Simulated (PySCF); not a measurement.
Job file and geometry (Å, from GFN2-xTB) of an NMR shielding run on `Cl[C@@H]1/C(=C/Cl)[CH2][GeH2]1`, C4H6Cl2Ge, PySCF, GIAO PBE0/pcSseg-1 NMR shielding, non-relativistic, gas phase; density fitting, a coarse starting grid and PySCF grid level 2 are the driver's defaults:

```
$ OMP_NUM_THREADS=1 python probes_run.py task.json out

{"job": {"kind": "nmr", "xc": "PBE0", "basis": "pcSseg-1"}, "charge": 0, "multiplicity": 1}
Cl     2.937737     1.056340     0.877642
C      1.967375    -0.136719     0.100416
C      0.646645    -0.080506     0.091402
C     -0.249042     0.979695     0.675916
Ge    -1.731810     0.317493    -0.480771
C     -0.266346    -1.047921    -0.600382
Cl    -0.683871    -2.377914     0.525186
H      2.532882    -0.924288    -0.372933
H     -0.413371     0.818023     1.741659
H      0.137773     1.988647     0.544404
H     -2.003921     1.102214    -1.741316
H     -3.017258    -0.183735     0.117393
H      0.138820    -1.510842    -1.496344
```

Q: Write the output of this run.

A: 
```
coarse grid: 55600 points
cycle   1  E = -3152.2880542155  dE =  2.650e-01  |g| = 8.950e-01  |ddm| = 3.663e+00
cycle   2  E = -3152.2572133208  dE =  3.084e-02  |g| = 9.358e-01  |ddm| = 1.140e+00
cycle   3  E = -3152.3536817104  dE = -9.647e-02  |g| = 1.291e-01  |ddm| = 7.239e-01
cycle   4  E = -3152.3560467060  dE = -2.365e-03  |g| = 7.883e-02  |ddm| = 1.718e-01
cycle   5  E = -3152.3575020140  dE = -1.455e-03  |g| = 1.069e-02  |ddm| = 7.517e-02
cycle   6  E = -3152.3575280513  dE = -2.604e-05  |g| = 3.688e-03  |ddm| = 1.568e-02
cycle   7  E = -3152.3575310710  dE = -3.020e-06  |g| = 1.013e-03  |ddm| = 4.595e-03
final grid: 113600 points
cycle   8  E = -3152.3575398116  dE =  1.196e-07  |g| = 1.282e-03  |ddm| = 2.786e-03
cycle   9  E = -3152.3575393903  dE =  4.213e-07  |g| = 1.848e-03  |ddm| = 3.170e-03
cycle  10  E = -3152.3575401789  dE = -7.886e-07  |g| = 1.223e-04  |ddm| = 1.935e-03
cycle  11  E = -3152.3575401824  dE = -3.546e-09  |g| = 3.536e-05  |ddm| = 1.683e-04
cycle  12  E = -3152.3575401827  dE = -2.810e-10  |g| = 7.288e-06  |ddm| = 3.920e-05
converged SCF energy = -3152.3575401827

GIAO shielding tensors (ppm)
atom      isotropic    diamagn.    paramagn.     s11        s22        s33       span
  0 Cl     747.119    1146.101    -398.982    546.424    788.471    906.461    360.037
  1 C       54.810     248.680    -193.870    -41.227     86.715    118.940    160.168
  2 C       35.409     259.689    -224.280    -71.971     47.652    130.546    202.517
  3 C      164.143     245.808     -81.665    143.682    158.545    190.203     46.521
  4 Ge    1449.840    2754.032   -1304.191   1331.692   1487.318   1530.510    198.818
  5 C      131.588     245.285    -113.697    114.190    139.271    141.303     27.113
  6 Cl     756.683    1146.620    -389.938    499.218    732.148   1038.682    539.464
  7 H       25.323      29.652      -4.329     20.648     26.237     29.084      8.437
  8 H       28.602      27.611       0.991     24.955     26.742     34.109      9.154
  9 H       29.032      28.886       0.146     23.795     28.814     34.486     10.691
 10 H       26.680      27.932      -1.253     20.601     21.377     38.061     17.460
 11 H       26.955      27.811      -0.856     20.359     22.499     38.007     17.648
 12 H       27.322      30.675      -3.353     22.560     27.025     32.382      9.822
```

Relativistic effects, spin–orbit coupling among them, are left out; they matter for Ge and for the light atoms bonded to it.

Size and cost of the density-fitted run: 187 basis functions, 57 s wall time on 1 thread of an Arm Neoverse N1, shared host; peak memory 0.79 GiB.
